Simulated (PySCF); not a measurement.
## Po⁺ (polonium, charge +1) across methods

[Xe] 4f14 5d10 6s2 6p3, high-spin 4S determinant. All numbers are calculated (PySCF 2.14, scalar relativity through the core potential, in aug-cc-pVDZ-PP with ECP60MDF).

```csv
method,E (hartree),mean ε 6s α (eV),mean ε 6s β (eV),mean ε 6p α (eV),Σ⟨r²⟩ (bohr²),⟨S²⟩
r2SCANh,-237.5715,-27.154,-24.152,-14.692,55.52,3.753
LDA,-237.1629,-25.840,-24.265,-13.915,55.77,3.751
MN15,-236.9960,-29.032,-26.061,-15.650,55.44,3.752
PBE,-237.5001,-25.611,-23.743,-13.815,55.72,3.751
TPSSh,-237.4085,-26.555,-24.007,-14.339,55.64,3.751
UHF,-236.45417,-32.864,-26.405,-17.898,56.18,3.754
PBE0,-237.4866,-27.682,-24.739,-15.015,55.61,3.752
r2SCAN,-237.5921,-26.413,-23.734,-14.264,55.53,3.753
```

Question: Estimate the same row for B97-3.

Answer: E (hartree) = -237.5170; mean ε 6s α (eV) = -27.700; mean ε 6s β (eV) = -24.764; mean ε 6p α (eV) = -14.902; Σ⟨r²⟩ (bohr²) = 55.54; ⟨S²⟩ = 3.751.

Energies and moments cover only the electrons outside the core potential. Spin-orbit coupling, which splits the p, d and f shells strongly at this Z, is absent. Spin-orbit coupling is strong in this species (close to jj coupling), so the high-spin LS determinant is a model state, not a physical level.
